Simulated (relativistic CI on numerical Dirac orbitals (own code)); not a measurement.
Line list: Electric-dipole lines, Cm LX

These numbers are calculated, not measured: Dirac-Coulomb-Breit CI, separate exchange-only KLI orbitals for each configuration, model QED (radiative potential, 1s self-energy scaled to tabulated hydrogen-like ionisation energies), unscaled Slater integrals (own radial code, finite nucleus).

Configuration list (outside the closed core [Ar] 3d10): 4s²4p⁶4d, 4s²4p⁶4f, 4s²4p⁵4d², 4s²4p⁵4d4f, 4s4p⁶4d², 4s4p⁶4d4f, 4s²4p⁶5s, 4s²4p⁶5p, 4s²4p⁶5d, 4s²4p⁵4d5s, 4p⁶4d²4f, 4s²4p⁶5f, 4s4p⁶4f5s, 4s²4p⁵4d5p, 4s²4p⁶5g, 4s²4p⁵4d5d, 4s4p⁶4d5s, 4p⁶4d³, 4p⁵4d⁴, 4p⁵4d³4f, 4p⁶4d4f², 4p⁶4f³, 4p⁵4d²4f², 4p⁵4d4f³, 4p⁶4f²5s, 4s4p⁶4f², 4s4p⁵4f³, 4s4p⁶4f5p, 4s4p⁵4f²5p, 4p⁶4f²5p. Double excitations out of closed p, d and f shells are left out; levels of such configurations are missing from the list, as are those of other unlisted configurations, and high levels can miss mixing partners. These lack a partner that the ground configuration has and come out too high: 4s²4p⁵4d5s, 4s²4p⁵4d5p, 4s²4p⁵4d5d, 4s²4p⁶5d, 4s²4p⁶5f.

| λ vac (Å) | Lower | Upper | A (s⁻¹) | E lower (eV) | E upper (eV) |
| --- | --- | --- | --- | --- | --- |
| 7.0320 | 4s²4p⁶4d ²D3/2 [1] | 4s²4p⁵4d5d ²F°5/2 [338] | 3.30e+13 | 0.00 | 1763.14 |
| 7.0333 | 4s²4p⁶4d ²D5/2 [2] | 4s²4p⁵4d5d ²F°7/2 [381] | 2.51e+13 | 75.56 | 1838.38 |
| 7.5281 | 4s²4p⁶4d ²D3/2 [1] | 4s²4p⁶5f ²F°5/2 [290] | 3.91e+13 | 0.00 | 1646.96 |
| 7.8342 | 4s²4p⁶4d ²D5/2 [2] | 4s²4p⁶5f ²F°7/2 [291] | 4.50e+13 | 75.56 | 1658.16 |
| 8.9779 | 4s²4p⁶4f ²F°7/2 [23] | 4s²4p⁶5g ²G9/2 [331] | 5.58e+13 | 378.15 | 1759.14 |
| 9.0384 | 4s²4p⁶4f ²F°5/2 [24] | 4s²4p⁶5g ²G7/2 [328] | 4.92e+13 | 383.00 | 1754.75 |
| 9.1276 | 4s²4p⁶4d ²D3/2 [1] | 4s²4p⁵4d5s ²F°5/2 [225] | 1.46e+13 | 0.00 | 1358.34 |
| 9.1649 | 4s²4p⁶4d ²D5/2 [2] | 4s²4p⁵4d5s ²F°7/2 [230] | 1.49e+13 | 75.56 | 1428.37 |
| 18.926 | 4s²4p⁶4d ²D3/2 [1] | 4s²4p⁵4d² ²D°3/2 [67] | 1.84e+13 | 0.00 | 655.09 |
| 19.061 | 4s²4p⁶4d ²D5/2 [2] | 4s²4p⁵4d² ²P°3/2 [113] | 1.17e+13 | 75.56 | 726.03 |
| 19.134 | 4s²4p⁶4d ²D5/2 [2] | 4s²4p⁵4d² ²F°7/2 [112] | 1.16e+13 | 75.56 | 723.55 |
| 19.206 | 4s²4p⁶4d ²D5/2 [2] | 4s²4p⁵4d² ²D°5/2 [110] | 1.24e+13 | 75.56 | 721.10 |
| 19.979 | 4s²4p⁶4d ²D3/2 [1] | 4s²4p⁵4d² ⁴G°5/2 [48] | 3.22e+12 | 0.00 | 620.58 |
| 21.759 | 4s²4p⁵4d² ⁴D°3/2 [3] | 4s4p⁶4d² ⁴F3/2 [124] | 4.52e+12 | 235.71 | 805.50 |
| 21.787 | 4s²4p⁵4d² ²H°11/2 [13] | 4s4p⁶4d² ²G9/2 [130] | 5.75e+12 | 317.73 | 886.80 |
| 21.798 | 4s²4p⁵4d² ²G°7/2 [6] | 4s4p⁶4d² ⁴F5/2 [125] | 6.64e+12 | 242.80 | 811.58 |
| 21.913 | 4s²4p⁵4d² ⁴G°9/2 [9] | 4s4p⁶4d² ⁴F7/2 [127] | 5.81e+12 | 311.06 | 876.87 |
| 32.372 | 4s²4p⁶4d ²D3/2 [1] | 4s²4p⁶4f ²F°5/2 [24] | 4.18e+12 | 0.00 | 383.00 |
| 33.250 | 4s²4p⁵4d² ⁴F°5/2 [5] | 4s²4p⁵4d4f ⁴G7/2 [46] | 1.44e+12 | 241.23 | 614.11 |
| 33.392 | 4s²4p⁵4d² ⁴D°3/2 [3] | 4s²4p⁵4d4f ⁴F5/2 [43] | 1.28e+12 | 235.71 | 607.00 |
| 33.525 | 4s²4p⁵4d² ²G°7/2 [6] | 4s²4p⁵4d4f ²H9/2 [44] | 1.90e+12 | 242.80 | 612.63 |
| 33.929 | 4s²4p⁵4d² ²H°11/2 [13] | 4s²4p⁵4d4f ²I13/2 [77] | 1.69e+12 | 317.73 | 683.16 |
| 33.988 | 4s²4p⁵4d² ⁴G°9/2 [9] | 4s²4p⁵4d4f ⁴H11/2 [71] | 1.11e+12 | 311.06 | 675.85 |
| 34.775 | 4s²4p⁶4d ²D3/2 [1] | 4s²4p⁵4d² ²P°1/2 [22] | 3.01e+12 | 0.00 | 356.53 |
| 34.855 | 4s²4p⁶4d ²D5/2 [2] | 4s²4p⁵4d² ²D°5/2 [33] | 3.45e+12 | 75.56 | 431.27 |
| 35.139 | 4s²4p⁶4d ²D5/2 [2] | 4s²4p⁵4d² ²P°3/2 [32] | 2.56e+12 | 75.56 | 428.39 |
| 35.640 | 4s²4p⁶4d ²D3/2 [1] | 4s²4p⁵4d² ²D°3/2 [21] | 2.39e+12 | 0.00 | 347.88 |
| 36.040 | 4s²4p⁶4d ²D5/2 [2] | 4s²4p⁵4d² ²F°7/2 [31] | 2.04e+12 | 75.56 | 419.57 |
| 37.077 | 4s²4p⁶4f ²F°5/2 [24] | 4s²4p⁵4d4f ²G7/2 [106] | 3.00e+12 | 383.00 | 717.40 |
| 38.346 | 4s²4p⁵4d² ⁴G°11/2 [25] | 4s²4p⁵4d4f ⁴H13/2 [101] | 1.47e+12 | 386.15 | 709.48 |

Terms are leading LS components. Brackets give the number of a level in order of energy, since labels repeat. The list gives strong lines, with weight on those to low levels, without lines whose two gauges differ by over a factor of 2.5, among the lowest 400 of 8280 levels, so that lines to higher ones, which can be the strongest, are missing. Levels whose partners in the same complex of configurations lie outside the list can be far off, and so can their lines. Rates are taken at the computed energies, electric ones in the length gauge.

At this charge energies of transitions that change n are usually good to better than 1 %, and those within a shell (Δn = 0) to a few per cent.

LS names give the leading component of a level, which can be under half, so a name can repeat, a term be missing and a line seem to break the LS rules.

The calculation behind this took 16 s on one thread of Arm Neoverse V1. The host was shared with other jobs, which can slow a run.
